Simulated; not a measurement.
`C#[C][GeH2][NH2]` → `[GeH3][N]1C=C1`  (isomerisation)

Isolated molecules relaxed with PBE0-D4/def2-TZVP; ΔE leaves out vibrations. CCSD(T)/CBS adds triple-zeta CCSD(T) − MP2 to the extrapolated MP2 energy (def2 sets, frozen cores). DFT in def2-TZVPP. For Ge outer-core shells are correlated without core-valence functions, which leaves a few kJ/mol of doubt a bond. Scalar relativity is left out up to krypton. One conformer a species, not always the lowest.

`C#[C][GeH2][NH2]`:

Cartesian coordinates in Å:
```
C 2.347 -0.467 0.472
C 1.196 -0.485 0.114
Ge -0.637 -0.476 -0.437
N -1.533 1.043 0.070
H 3.366 -0.453 0.788
H -1.333 -1.671 0.223
H -0.669 -0.547 -1.967
H -1.582 1.167 1.072
H -1.155 1.889 -0.334
```

`[GeH3][N]1C=C1`:

```xyz
9

Ge    0.980   -0.441   -0.851
N     0.062    0.868    0.141
C    -1.398    0.611    0.397
C    -0.634    0.396    1.388
H     0.926   -0.028   -2.332
H     0.339   -1.839   -0.663
H     2.440   -0.457   -0.366
H    -2.332    0.719   -0.121
H    -0.383    0.170    2.407
```

| level | ΔE (kJ/mol) |
| --- | --- |
| BHLYP | 269.9 |
| MP2/def2-TZVPP | 272.7 |

Q: What does CCSD(T)/CBS give? (An estimate is asked.)

A: The calculation gave: +261.9 kJ/mol. The listed levels differ from it by 8.0, 10.8 kJ/mol.

Largest T1 diagnostic among the species: 0.013.

From r2SCAN to r2SCAN0 (25 % exact exchange), in def2-TZVPP and without D4, ΔE moves by +6.8 kJ/mol. In def2-TZVPP, CCSD(T) changes the Hartree–Fock value by −30.1 kJ/mol (the triples alone add −5.9 kJ/mol) and MP2 changes it by −23.3 kJ/mol. At CCSD(T), def2-SVP lies −13.6 kJ/mol from the extrapolated value and def2-TZVPP +3.9 kJ/mol.

CCSD(T)/CBS has its own doubt, a few kJ/mol and more with outer-core shells, so smaller differences from it don't rank the levels.

Wall-clock times of runs on species here (9 atoms): PBE0-D4/def2-TZVPP single point (2 runs), 3 to 3.1 s each; CCSD(T)/def2-SVP single point (2 runs), 6 s each; PBE0-D4/def2-TZVP relaxation (2 runs), 22 to 27 s each; CCSD(T)/def2-TZVPP single point (2 runs), 1.9 min each; PBE0-D4/def2-TZVP vibrational analysis (2 runs), 2.3 to 2.4 min each. They ran on 2 threads of Arm Neoverse V2. The hosts were shared, so the times are rough. The program was a development build.
